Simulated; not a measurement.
# Nudged elastic band run: CH6GeO2

The input (input.yaml):

```yaml
crystal:
  periodic: [false, false, false]
  atoms:
    - { symbol: Ge, position_ang: [0.321021, -0.030256, 0.072368] }
    - { symbol: C, position_ang: [0.898369, -0.00305, 1.917699] }
    - { symbol: H, position_ang: [0.024382, -0.044589, 2.582936] }
    - { symbol: H, position_ang: [1.556558, -0.856761, 2.133225] }
    - { symbol: H, position_ang: [1.446106, 0.927384, 2.126582] }
    - { symbol: H, position_ang: [1.421605, 0.159825, -0.98336] }
    - { symbol: O, position_ang: [-0.909595, 1.252174, -0.027963] }
    - { symbol: H, position_ang: [-1.289661, 1.329286, -0.909953] }
    - { symbol: O, position_ang: [-0.416399, -1.580842, -0.39884] }
    - { symbol: H, position_ang: [-1.127086, -1.84957, 0.193304] }
basis:
  gaussian: { orbitals: def2-SVP }
hamiltonian:
  xc: pbe0
neb:
  order_check: false
  images: 5
  f_tol: 0.03
  max_iterations: 60
  final_atoms:
    - { symbol: Ge, position_ang: [-0.91346103, -0.16338987, -1.63960493] }
    - { symbol: C, position_ang: [1.45765059, 0.0157851, 1.70373741] }
    - { symbol: H, position_ang: [1.18366534, -0.90479493, 1.1704111] }
    - { symbol: H, position_ang: [1.02446295, 0.00550822, 2.71402677] }
    - { symbol: H, position_ang: [1.08333236, 0.88489064, 1.14563243] }
    - { symbol: H, position_ang: [2.55155064, 0.07818368, 1.78212528] }
    - { symbol: O, position_ang: [-1.13012794, 1.22953795, -0.53137373] }
    - { symbol: H, position_ang: [-1.24595201, 1.05572401, 0.41124846] }
    - { symbol: O, position_ang: [-0.97469912, -1.541447, -0.49395772] }
    - { symbol: H, position_ang: [-1.11112177, -1.3563968, 0.44375293] }
  initial_path:
    images:
      - { positions_ang: [[0.321021, -0.030256, 0.072368], [0.898369, -0.00305, 1.917699], [0.024382, -0.044589, 2.582936], [1.556558, -0.856761, 2.133225], [1.446106, 0.927384, 2.126582], [1.421605, 0.159825, -0.98336], [-0.909595, 1.252174, -0.027963], [-1.289661, 1.329286, -0.909953], [-0.416399, -1.580842, -0.39884], [-1.127086, -1.84957, 0.193304]] }
      - { positions_ang: [[0.21640646, -0.01989076, 0.04760136], [1.00778356, -0.00291749, 1.87209123], [0.09046764, -0.13318691, 2.43549634], [1.70071848, -0.80963096, 2.14177396], [1.44956476, 0.95724339, 2.13591351], [1.52233389, 0.10574706, -0.54270026], [-0.87898673, 1.31712819, -0.2182909], [-1.45096758, 1.29225, -0.88382635], [-0.55186469, -1.53441406, -0.4662824], [-1.18015579, -1.86872746, 0.18422152]] }
      - { positions_ang: [[0.11179192, -0.00952553, 0.02283472], [1.11719811, -0.00278497, 1.82648346], [0.15655328, -0.22178483, 2.28805668], [1.84487896, -0.76250091, 2.15032291], [1.45302352, 0.98710278, 2.14524502], [1.62306278, 0.05166912, -0.10204052], [-0.84837846, 1.38208239, -0.4086188], [-1.61227417, 1.255214, -0.8576997], [-0.68733037, -1.48798613, -0.5337248], [-1.23322558, -1.88788491, 0.17513903]] }
      - { positions_ang: [[0.00717738, 0.00083971, -0.00193193], [1.22661267, -0.00265246, 1.78087569], [0.22263891, -0.31038274, 2.14061701], [1.98903944, -0.71537087, 2.15887187], [1.45648227, 1.01696216, 2.15457654], [1.72379168, -0.00240882, 0.33861922], [-0.81777019, 1.44703658, -0.5989467], [-1.77358075, 1.218178, -0.83157305], [-0.82279606, -1.44155819, -0.60116721], [-1.28629536, -1.90704237, 0.16605655]] }
      - { positions_ang: [[-0.29970209, -0.05390349, -0.54782293], [1.30362531, 0.00349339, 1.75516293], [0.54298105, -0.50852014, 1.81721504], [1.66751394, -0.47507784, 2.3439235], [1.33209897, 0.97293832, 1.81826183], [1.99971133, 0.02445535, 0.8197879], [-0.92188944, 1.37453704, -0.57642237], [-1.5977045, 1.16402667, -0.41729921], [-0.87343041, -1.47485446, -0.56543071], [-1.22790416, -1.72349385, 0.25862201]] }
      - { positions_ang: [[-0.60658156, -0.10864668, -1.09371393], [1.38063795, 0.00963925, 1.72945017], [0.8633232, -0.70665753, 1.49381307], [1.34598845, -0.23478481, 2.52897514], [1.20771566, 0.92891448, 1.48194713], [2.27563099, 0.05131952, 1.30095659], [-1.02600869, 1.30203749, -0.55389805], [-1.42182826, 1.10987534, -0.00302538], [-0.92406477, -1.50815073, -0.52969421], [-1.16951297, -1.53994533, 0.35118747]] }
      - { positions_ang: [[-0.91346103, -0.16338987, -1.63960493], [1.45765059, 0.0157851, 1.70373741], [1.18366534, -0.90479493, 1.1704111], [1.02446295, 0.00550822, 2.71402677], [1.08333236, 0.88489064, 1.14563243], [2.55155064, 0.07818368, 1.78212528], [-1.13012794, 1.22953795, -0.53137373], [-1.24595201, 1.05572401, 0.41124846], [-0.97469912, -1.541447, -0.49395772], [-1.11112177, -1.3563968, 0.44375293]] }
```

Command:

```bash
$ dft run input.yaml --threads 2 --pin off --max-ram 3072MiB --backend cpu --events-out ev --progress --plain --runs-dir out
```

Output, in part (warnings, iteration lines, the closing report on the highest movable image, with atoms numbered from 0):

```
NEB end point (image 0): max|allowed force component| = 2.848e-2 eV/Å (the criterion of neb.relax_end_points is 1.000e-2)
NEB end point (image 6): max|allowed force component| = 2.022e-2 eV/Å (the criterion of neb.relax_end_points is 1.000e-2)
NEB iter   1: max|band force component| = 2.910e1 eV/Å  barrier→ = 12.0730 eV  barrier← = 11.7759 eV  Δτ_max = 0.2000 Å  (182 SCF iters)
NEB iter   2: max|band force component| = 7.991e0 eV/Å  barrier→ = 4.9022 eV  barrier← = 4.6051 eV  Δτ_max = 0.1979 Å  (165 SCF iters)
NEB iter   3: max|band force component| = 4.297e0 eV/Å  barrier→ = 3.6443 eV  barrier← = 3.3472 eV  Δτ_max = 0.1988 Å  (151 SCF iters)
NEB iter   4: max|band force component| = 3.555e0 eV/Å  barrier→ = 2.9625 eV  barrier← = 2.6653 eV  Δτ_max = 0.2000 Å  (151 SCF iters)
NEB iter   5: max|band force component| = 2.960e0 eV/Å  barrier→ = 2.6969 eV  barrier← = 2.3997 eV  Δτ_max = 0.1982 Å  (154 SCF iters)
NEB iter   6: max|band force component| = 2.456e0 eV/Å  barrier→ = 3.1504 eV  barrier← = 2.8532 eV  Δτ_max = 0.2000 Å  (156 SCF iters)
NEB iter   7: max|band force component| = 3.006e0 eV/Å  barrier→ = 3.1824 eV  barrier← = 2.8853 eV  Δτ_max = 0.1017 Å  (150 SCF iters)
NEB iter   8: max|band force component| = 1.124e0 eV/Å  barrier→ = 3.1961 eV  barrier← = 2.8989 eV  Δτ_max = 0.2000 Å  (146 SCF iters)
NEB iter   9: max|band force component| = 1.715e0 eV/Å  barrier→ = 2.9449 eV  barrier← = 2.6477 eV  Δτ_max = 0.0989 Å  (144 SCF iters)
NEB iter  10: max|band force component| = 5.760e-1 eV/Å  barrier→ = 2.4616 eV  barrier← = 2.1644 eV  Δτ_max = 0.2000 Å  (141 SCF iters)
NEB iter  11: max|band force component| = 2.417e0 eV/Å  barrier→ = 1.7676 eV  barrier← = 1.4704 eV  CI = image 2  Δτ_max = 0.0993 Å  (144 SCF iters)
NEB iter  12: max|band force component| = 2.296e0 eV/Å  barrier→ = 1.7631 eV  barrier← = 1.4660 eV  CI = image 2  Δτ_max = 0.1973 Å  (140 SCF iters)
NEB iter  13: max|band force component| = 2.248e0 eV/Å  barrier→ = 1.8058 eV  barrier← = 1.5086 eV  CI = image 2  Δτ_max = 0.1965 Å  (145 SCF iters)
NEB iter  14: max|band force component| = 2.324e0 eV/Å  barrier→ = 1.8907 eV  barrier← = 1.5936 eV  CI = image 2  Δτ_max = 0.1960 Å  (142 SCF iters)
NEB iter  15: max|band force component| = 2.280e0 eV/Å  barrier→ = 1.8761 eV  barrier← = 1.5790 eV  CI = image 2  Δτ_max = 0.1954 Å  (142 SCF iters)
NEB iter  16: max|band force component| = 2.245e0 eV/Å  barrier→ = 1.8487 eV  barrier← = 1.5515 eV  CI = image 2  Δτ_max = 0.1999 Å  (141 SCF iters)
NEB iter  17: max|band force component| = 2.494e0 eV/Å  barrier→ = 2.1429 eV  barrier← = 1.8458 eV  CI = image 2  Δτ_max = 0.1958 Å  (148 SCF iters)
NEB iter  18: max|band force component| = 2.470e0 eV/Å  barrier→ = 1.8375 eV  barrier← = 1.5404 eV  CI = image 2  Δτ_max = 0.1954 Å  (143 SCF iters)
NEB iter  19: max|band force component| = 2.564e0 eV/Å  barrier→ = 1.4976 eV  barrier← = 1.2005 eV  CI = image 2  Δτ_max = 0.1981 Å  (138 SCF iters)
NEB iter  20: max|band force component| = 2.113e0 eV/Å  barrier→ = 1.3386 eV  barrier← = 1.0414 eV  CI = image 2  Δτ_max = 0.1966 Å  (143 SCF iters)
NEB iter  21: max|band force component| = 1.890e0 eV/Å  barrier→ = 1.4950 eV  barrier← = 1.1978 eV  CI = image 2  Δτ_max = 0.1968 Å  (144 SCF iters)
NEB iter  22: max|band force component| = 3.251e0 eV/Å  barrier→ = 1.2857 eV  barrier← = 0.9886 eV  CI = image 3  Δτ_max = 0.2000 Å  (147 SCF iters)
NEB iter  23: max|band force component| = 2.344e0 eV/Å  barrier→ = 1.5937 eV  barrier← = 1.2966 eV  CI = image 3  Δτ_max = 0.2000 Å  (143 SCF iters)
NEB iter  24: max|band force component| = 2.319e0 eV/Å  barrier→ = 1.8540 eV  barrier← = 1.5569 eV  CI = image 3  Δτ_max = 0.1970 Å  (148 SCF iters)
NEB iter  25: max|band force component| = 2.830e0 eV/Å  barrier→ = 2.7310 eV  barrier← = 2.4338 eV  CI = image 3  Δτ_max = 0.2000 Å  (141 SCF iters)
NEB iter  26: max|band force component| = 3.163e0 eV/Å  barrier→ = 2.6173 eV  barrier← = 2.3202 eV  CI = image 3  Δτ_max = 0.1982 Å  (142 SCF iters)
NEB iter  27: max|band force component| = 3.085e0 eV/Å  barrier→ = 2.5337 eV  barrier← = 2.2365 eV  CI = image 3  Δτ_max = 0.1991 Å  (140 SCF iters)
NEB iter  28: max|band force component| = 2.595e0 eV/Å  barrier→ = 2.5097 eV  barrier← = 2.2125 eV  CI = image 3  Δτ_max = 0.1926 Å  (141 SCF iters)
NEB iter  29: max|band force component| = 2.379e0 eV/Å  barrier→ = 2.4589 eV  barrier← = 2.1618 eV  CI = image 3  Δτ_max = 0.1976 Å  (142 SCF iters)
NEB iter  30: max|band force component| = 2.256e0 eV/Å  barrier→ = 2.4736 eV  barrier← = 2.1764 eV  CI = image 3  Δτ_max = 0.1961 Å  (144 SCF iters)
NEB iter  31: max|band force component| = 2.155e0 eV/Å  barrier→ = 2.7480 eV  barrier← = 2.4509 eV  CI = image 3  Δτ_max = 0.1987 Å  (143 SCF iters)
NEB iter  32: max|band force component| = 1.611e0 eV/Å  barrier→ = 3.1962 eV  barrier← = 2.8990 eV  CI = image 3  Δτ_max = 0.1981 Å  (142 SCF iters)
NEB iter  33: max|band force component| = 1.426e0 eV/Å  barrier→ = 3.2504 eV  barrier← = 2.9533 eV  CI = image 3  Δτ_max = 0.1523 Å  (141 SCF iters)
NEB iter  34: max|band force component| = 5.695e-1 eV/Å  barrier→ = 3.1903 eV  barrier← = 2.8932 eV  CI = image 3  Δτ_max = 0.1616 Å  (141 SCF iters)
NEB iter  35: max|band force component| = 3.379e-1 eV/Å  barrier→ = 3.2000 eV  barrier← = 2.9028 eV  CI = image 3  Δτ_max = 0.1137 Å  (139 SCF iters)
NEB iter  36: max|band force component| = 1.737e-1 eV/Å  barrier→ = 3.1587 eV  barrier← = 2.8616 eV  CI = image 3  Δτ_max = 0.1043 Å  (130 SCF iters)
NEB iter  37: max|band force component| = 7.892e-2 eV/Å  barrier→ = 3.1557 eV  barrier← = 2.8586 eV  CI = image 3  Δτ_max = 0.0261 Å  (136 SCF iters)
NEB iter  38: max|band force component| = 5.970e-2 eV/Å  barrier→ = 3.1531 eV  barrier← = 2.8559 eV  CI = image 3  Δτ_max = 0.0450 Å  (127 SCF iters)
NEB iter  39: max|band force component| = 1.471e-1 eV/Å  barrier→ = 3.1509 eV  barrier← = 2.8538 eV  CI = image 3  Δτ_max = 0.0226 Å  (127 SCF iters)
NEB iter  40: max|band force component| = 8.444e-2 eV/Å  barrier→ = 3.1509 eV  barrier← = 2.8538 eV  CI = image 3  Δτ_max = 0.0265 Å  (130 SCF iters)
NEB iter  41: max|band force component| = 4.661e-2 eV/Å  barrier→ = 3.1508 eV  barrier← = 2.8537 eV  CI = image 3  Δτ_max = 0.0159 Å  (131 SCF iters)
NEB iter  42: max|band force component| = 2.328e-2 eV/Å  barrier→ = 3.1507 eV  barrier← = 2.8535 eV  CI = image 3  Δτ_max = 0.0000 Å  (265 SCF iters)
Total energy: -61721.48809018 eV, -2268.2228509867 hartree
Atom 0 at     0.258381    -0.243495    -0.396544 Å, force    -0.023993     0.001736    -0.010828 eV/Å
Atom 1 at     0.957420     0.121518     1.679001 Å, force     0.019094    -0.000900    -0.018240 eV/Å
Atom 2 at     0.077535    -0.351394     2.145223 Å, force    -0.009758    -0.001239     0.010708 eV/Å
Atom 3 at     1.868311    -0.344425     2.083448 Å, force    -0.011251     0.004516    -0.003269 eV/Å
Atom 4 at     0.986519     1.211738     1.807904 Å, force    -0.000914     0.002620     0.008150 eV/Å
Atom 5 at     1.685966    -0.252177     0.159005 Å, force     0.023355    -0.002004     0.007325 eV/Å
Atom 6 at    -0.621126     1.295516    -0.568813 Å, force     0.005904    -0.008893     0.005037 eV/Å
Atom 7 at    -1.230807     1.417414     0.170673 Å, force    -0.003259     0.001519    -0.000220 eV/Å
Atom 8 at    -0.890688    -1.492672     0.177948 Å, force    -0.002990     0.001511     0.008234 eV/Å
Atom 9 at    -1.166211    -2.058423    -0.551846 Å, force     0.003811     0.001134    -0.006898 eV/Å
Dipole moment:     0.036666    -0.182845     0.103483 e Å
```

The run converged. Beside the main top the profile has a ripple of under 15 meV (maxima at images 1, 3), which may be a very shallow well or noise. Neighbouring images differ by up to 3.1 eV, so the band resolves the path poorly. A vibrational analysis at the climbing image gives one clearly imaginary mode, 1294i cm⁻¹: a first-order saddle point. The orbitals stay closed-shell, which can raise the energy where a bond breaks towards radicals; this wasn't checked here.

Final band (atoms are numbered from 1 in the order of the input):

```
image  path coordinate (Å)  energy (eV)  Ge1–C2 (Å)  Ge1–H6 (Å)  C2–H6 (Å)
    0                 0.00         0.00        1.93        1.54       2.95
    1                 1.29         0.05        1.92        1.55       2.96
    2                 2.59         0.04        1.93        1.53       2.86
    3                 3.88         3.15        2.22        1.53       1.73
    4                 5.42         0.49        3.08        2.37       1.11
    5                 6.95         0.31        3.69        3.70       1.10
    6                 8.49         0.30        4.10        4.88       1.10
```

The run took 8.7 min on 2 threads of Arm Neoverse V1 (shared host), peak memory 0.23 GiB.
